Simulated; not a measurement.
Reactions of CH$_{9}$BOSi$_{2}$, SMILES `C[SiH]([SiH3])BO`.

Computed with an electronic-structure code on PBE0-D4/def2-TZVP structures; ΔE is electronic, products minus reactants. CCSD(T)/CBS adds triple-zeta CCSD(T) − MP2 to the extrapolated MP2 energy (def2 sets, frozen cores). This one scheme is used for every species. DFT in def2-TZVPP. For Mg, Se outer-core shells are correlated without core-valence functions, which leaves a few kJ/mol of doubt a bond. Scalar relativity is left out up to krypton. Each species was taken in one conformer, which may not be the lowest.

| reaction | CCSD(T)/CBS(def2) (kJ/mol) |
| --- | --- |
| `C[SiH]([SiH3])BO` + `O[SiH2][SeH]` → `O[SiH2][Se][SiH3]` + `C[SiH2]BO` | -61 |
| `C[SiH]([SiH3])BO` + `[NH2][Mg][OH]` → `[NH2][Mg][O][SiH3]` + `C[SiH2]BO` | -119 |
| `C[SiH]([SiH3])BO` + CH₄ → `C[SiH](C)[SiH3]` + `BO` | ? |
| `C[SiH]([SiH3])BO` + NH₃ → `C[SiH]([SiH3])BN` + H₂O | ? |
| `C[SiH]([SiH3])BO` + `N[Si]O` → `C[SiH]([SiH3])BN` + `O[Si]O` | ? |
| `C[SiH]([SiH3])BO` + H₂Se → `C[SiH]([SiH3])[SeH]` + `BO` | -89 |
| `C[SiH]([SiH3])BO` → `OB[SiH3]` + `C[SiH]` | 238 |
| `C[SiH]([SiH3])BO` + `BN[SiH2]F` → `BN([SiH3])[SiH2]F` + `C[SiH2]BO` | -34 |
| `C[SiH]([SiH3])BO` → `[SiH3]BOC[SiH3]` | 115 |
| `C[SiH]([SiH3])BO` → `CB(O)[SiH2][SiH3]` | -16 |

(1) Fill in the missing values. (An estimate is asked.)

Largest T1 diagnostic: 0.015, for `O[Si]O`.

Answers

(1) Computed: `C[SiH]([SiH3])BO` + CH₄ → `C[SiH](C)[SiH3]` + `BO`: -11.9 kJ/mol; `C[SiH]([SiH3])BO` + NH₃ → `C[SiH]([SiH3])BN` + H₂O: -8.6 kJ/mol; `C[SiH]([SiH3])BO` + `N[Si]O` → `C[SiH]([SiH3])BN` + `O[Si]O`: -54.4 kJ/mol.

Wall times of runs on species here (3 to 15 atoms): PBE0-D4/def2-TZVPP single point (22 runs), 0.2 to 4.9 s each; PBE0-D4/def2-TZVP relaxation (21 runs), 0.8 to 60 s each; PBE0-D4/def2-TZVP vibrational analysis (16 runs), 0.8 s to 2.9 min each; CCSD(T)/def2-TZVPP single point (22 runs), 0.3 s to 18 min each. They ran on 2 to 4 threads of various AMD EPYC, Arm Neoverse and Intel Xeon processors (where recorded). Some hosts were shared with other jobs. The program was a development build.
